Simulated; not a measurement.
The gradient vanishes at this geometry of [H3OSi]+ (point group Cs).

```xyz
5

O      0.9627    -0.5208    -0.1198
Si    -0.4939     0.0486     0.0360
H      1.8052    -0.0409    -0.1158
H     -0.7346     1.4823     0.2178
H     -1.5394    -0.9691    -0.0182
```
Charge +1, spin multiplicity 1.

A frequency calculation with frozen-core CCSD(T)/def2-TZVP, restricted follows. What does it show?

Minimum. Harmonic wavenumbers (cm⁻¹): 577, 609, 741, 747, 945, 1096, 2334, 2403, 3789.
